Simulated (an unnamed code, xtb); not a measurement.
**C4H6O4Si: which of two isomers lies lower**

Structure a is `C[SiH2]Oc1coc(=O)o1`, a singlet and structure b is `O=C[C@@H]1COC(=O)O[SiH2]1`, a singlet. Both are isolated molecules in the gas phase, relaxed with PBE0-D3(BJ)/def2-SVP; each stands in its lowest conformer found.

Quicker runs give these differences E(b) − E(a): GFN2-xTB +11.2 kcal/mol; HF/STO-3G +12.2 kcal/mol (at GFN2-xTB geometries); r2SCAN-D4/def2-SVP −1.7 kcal/mol (at GFN2-xTB geometries).

Question: Estimate E(b) − E(a) at the level CCSD(T)/def2-SVP + ΔMP2/def2-TZVPP.

Answer: Calculated at CCSD(T)/def2-SVP + ΔMP2/def2-TZVPP: E(b) − E(a) = −5.8 kcal/mol, so structure b lies lower.

Level by level:

```tsv
level	geometry	E(b) − E(a) (kcal/mol)	departure from the last row (kcal/mol)	job, with rough time for the two
GFN2-xTB	GFN2-xTB	+11.2	+17.0	optimisation
HF/STO-3G	GFN2-xTB	+12.2	+17.9	single point, 0.54 s
r2SCAN-D4/def2-SVP	GFN2-xTB	−1.7	+4.1	single point, 5 s
PBE0-D3(BJ)/def2-SVP	PBE0-D3(BJ)/def2-SVP	−3.4	+2.4	optimisation, 91 s
HF/def2-SVP	PBE0-D3(BJ)/def2-SVP	−8.0	−2.3	part of the CCSD(T) run
MP2/def2-SVP	PBE0-D3(BJ)/def2-SVP	−7.1	−1.4	part of the CCSD(T) run
CCSD(T)/def2-SVP	PBE0-D3(BJ)/def2-SVP	−7.1	−1.4	single point
CCSD(T)/def2-SVP + ΔMP2/def2-TZVPP	PBE0-D3(BJ)/def2-SVP	−5.8		single point, 2.8 min
```

As drawn, b has 1 C=O, 2 C–C in place of 2 C–O, 1 C=C. Structure a has a 5-membered ring, b a 6-membered ring.

GFN2-xTB, HF/STO-3G put the two in the other order. The largest departure from CCSD(T)/def2-SVP + ΔMP2/def2-TZVPP is that of HF/STO-3G, 17.9 kcal/mol. The last row adds to CCSD(T) the change of the MP2 difference between the two basis sets, here +1.4 kcal/mol.

With thermal terms from frequencies at re-optimised GFN2-xTB minima (ideal gas, soft modes damped towards free rotors, one conformer each, 298.15 K, 1 atm): on the last row, ΔE + ΔZPE = −5.0, ΔH = −5.3, ΔG = −4.6 kcal/mol.

The correlated steps freeze 13 core orbitals. Mirror images aren't counted in ΔG. Codes used: unnamed code, xtb 6.7.1; the last row on 4 threads of Arm Neoverse V1 on a shared host.
